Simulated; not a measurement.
Results at the PBE0-D4/def2-TZVP geometry: HOMO energy (PBE0/def2-TZVPP) -8.12 eV; LUMO energy (ωB97M-V/def2-TZVPP) 1.72 eV; size of the dipole moment (PBE/def2-TZVPP) 1.92 D.

Task: Which molecule gave them?
A. `F[C]1=[CH][GeH]1[F]`
B. `SC1CO[SiH2]1`
C. `C[SiH](Cl)[SiH2][AlH2]`
D. `C=C1CC1C`

Result: A. The others give `SC1CO[SiH2]1`: -6.87, 1.26, 0.59; `C[SiH](Cl)[SiH2][AlH2]`: -7.01, 0.61, 2.75; `C=C1CC1C`: -7.38, 2.18, 0.54.

Wall times of runs on species here: PBE0-D4/def2-TZVP relaxation (4 runs), 17 to 65 s each. They ran on 4 threads of various Arm Neoverse and Intel Xeon processors. Shared hosts; development build.
